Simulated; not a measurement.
Values are calculated unless marked as measured or tabulated.
All-electron atom: Fe17+ in [He] 2s1 2p6 (not the ground configuration). Level of theory: Dirac Kohn-Sham, XLYP, spin-unpolarised, spherical densities, finite nucleus; Fermi nuclear charge, rms radius 3.7377 fm (a radial shooting solver on a logarithmic mesh with Libxc functionals).

Normalised radial functions P(r) = r R(r) (large component), r in bohr:

r,2p3/2
0.003472,0.0065
0.003821,0.0078
0.004207,0.0094
0.00463,0.0113
0.005097,0.0136
0.005656,0.0167
0.006225,0.0200
0.006853,0.0240
0.007543,0.0289
0.008303,0.0346
0.00914,0.0414
0.01006,0.0496
0.01116,0.0601
0.01229,0.0717
0.01353,0.0855
0.01489,0.1017
0.01639,0.1208
0.01804,0.1431
0.01986,0.1693
0.02204,0.2026
0.02426,0.2385
0.0267,0.2799
0.02939,0.3276
0.03235,0.3821
0.03561,0.4441
0.0392,0.5141
0.04349,0.5996
0.04788,0.6876
0.0527,0.7844
0.05801,0.8898
0.06386,1.0032
0.07029,1.1234
0.07737,1.2489
0.08585,1.3880
0.0945,1.5161
0.104,1.6404
0.1145,1.7564
0.126,1.8595
0.1387,1.9443
0.1527,2.0057
0.1695,2.0401
0.1865,2.0379
0.2053,2.0001
0.226,1.9256
0.2488,1.8154
0.2739,1.6727
0.3015,1.5031
0.3345,1.2977
0.3682,1.0980
0.4053,0.8987
0.4461,0.7091
0.4911,0.5377
0.5406,0.3902
0.595,0.2700
0.6603,0.1708
0.7268,0.1054
0.8,0.0611
0.8806,0.0330

2p3/2: eigenvalue -1306.7 eV, 0 radial nodes, <r> = 0.228 bohr, 90 % of the charge inside 0.370 bohr.

Run time: the run behind this needed 0.04 s (wall time) on one thread (processor not recorded).
